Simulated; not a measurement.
Results of a calculation; reference values are marked as such.
Problem. The mean radii <r> (bohr) of the occupied orbitals of an atom or ion are listed with their occupations. Code: a radial shooting solver on a logarithmic mesh with Libxc functionals. Model: Dirac Kohn-Sham, LDA (Slater exchange, VWN5 correlation), spin-unpolarised, spherical densities, point nucleus.

orbital  occ.       <r>
1s1/2       2  0.009189
2s1/2       2   0.03778
2p1/2       2   0.02919
2p3/2       4   0.04326
3s1/2       2    0.1010
3p1/2       2   0.09341
3p3/2       4    0.1185
3d3/2       4    0.1008
3d5/2       6    0.1075
4s1/2       2    0.2170
4p1/2       2    0.2130
4p3/2       4    0.2586
4d3/2       4    0.2496
4d5/2       6    0.2613
4f5/2       6    0.2402
4f7/2       8    0.2457
5s1/2       2    0.4273
5p1/2       2    0.4344
5p3/2       4    0.5226
5d3/2       4    0.5491
5d5/2       6    0.5744
6s1/2       2    0.8590
6p1/2       2    0.9125
5f5/2       6    0.6506
5f7/2       8    0.6660
6p3/2       4     1.136
6d3/2       4     1.412
6d5/2       6     1.511
7s1/2       1     2.019
7p1/2       2     2.403
7p3/2       1     3.289
7d3/2       1     8.202

Name the element and its charge. Open shells, if any, fill j = l - 1/2 first.

Solution. Z = 115, moscovium, charge 0: Mc in [Rn] 5f14 6d10 7s1 7p3 7d1. The 1s radius gives Z: for a bare nucleus <r> = (2 gamma + 1)/(2Z) with gamma = sqrt(1 - (Z/c)^2), 0.009077 bohr for Z = 115, and screening makes it slightly larger (0.009189 here). The occupations add up to 115, and the charge is Z minus that.

Run time: the run behind this took 0.36 s on one thread (processor not recorded).
